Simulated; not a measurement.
Ionisation ladder of bromine, from Br I to Br XXII. Each ion is in the ground configuration listed by NIST, and IE = E(next ion) - E(this ion). Calculated with a radial shooting solver on a logarithmic mesh with Libxc functionals: scalar-relativistic Kohn-Sham, PBEsol, spin-polarised, spherical densities, finite nucleus; open shells are filled with parallel spins first; Fermi nuclear charge, rms radius 4.1629 fm.

species       configuration  IE, Delta-SCF (eV)  -e(HOMO) (eV)     HOMO  <r> HOMO (bohr)  IE, NIST (eV)       kind  error (eV)
Br I      [Ar] 3d10 4s2 4p5              11.864          7.458  4p down             2.11         11.814       exp.      +0.050
Br II     [Ar] 3d10 4s2 4p4              21.258         16.442  4p down             1.97         21.591       exp.      -0.333
Br III    [Ar] 3d10 4s2 4p3              35.127         29.426    4p up             1.84          34.87       exp.      +0.256
Br IV     [Ar] 3d10 4s2 4p2              46.946         40.951    4p up             1.76          47.78       exp.      -0.836
Br V      [Ar] 3d10 4s2 4p1              59.157         53.025    4p up             1.69          59.60       exp.      -0.438
Br VI         [Ar] 3d10 4s2              87.837         81.055       4s             1.46          87.39       exp.      +0.447
Br VII        [Ar] 3d10 4s1              104.01         96.981    4s up             1.42          103.0  semi-emp.        +1.0
Br VIII           [Ar] 3d10              192.54         175.86       3d            0.575          192.6       exp.        -0.1
Br IX              [Ar] 3d9              227.13         209.58  3d down            0.557            224     theory        +3.1
Br X               [Ar] 3d8              263.41         245.04  3d down            0.541            261     theory        +2.4
Br XI              [Ar] 3d7              301.24         282.12  3d down            0.526            301     theory        +0.2
Br XII             [Ar] 3d6              340.51         320.70  3d down            0.513            338     theory        +2.5
Br XIII            [Ar] 3d5              393.63         372.28    3d up            0.494            393     theory        +0.6
Br XIV             [Ar] 3d4              437.45         415.36    3d up            0.483            436     theory        +1.4
Br XV              [Ar] 3d3              482.70         459.91    3d up            0.472            481     theory        +1.7
Br XVI             [Ar] 3d2              529.31         505.86    3d up            0.461            530     theory        -0.7
Br XVII            [Ar] 3d1              577.14         553.11    3d up            0.452            577     theory        +0.1
Br XVIII               [Ar]              719.74         697.48       3p            0.484            716  semi-emp.        +3.4
Br XIX         [Ne] 3s2 3p5              764.65         742.35  3p down            0.478            761  semi-emp.        +3.7
Br XX          [Ne] 3s2 3p4              809.26         787.24  3p down            0.472            810  semi-emp.        -0.5
Br XXI         [Ne] 3s2 3p3              869.13         845.50    3p up            0.465            870  semi-emp.        -0.9
Br XXII        [Ne] 3s2 3p2              916.75         893.10    3p up            0.460            921  semi-emp.        -4.1

Reference values: NIST Atomic Spectra Database (exp. = measured, semi-emp. = semi-empirical, theory = theoretical value adopted there). Errors are taken from the NIST values before rounding. The ionisation energy per charge of the ion left behind rises most, in proportion, at Br VIII ([Ar] 3d10), from 14.859 to 24.068 eV. Against the entries that are not theoretical the mean signed error is -0.1 % and the largest -1.7 %. Open shells are spherical and high-spin; term and fine-structure splittings are not resolved.

Time and hardware: 23 timed runs behind this needed 0.1 to 0.18 s of wall time each (median 0.13 s), on one thread (processor not recorded).
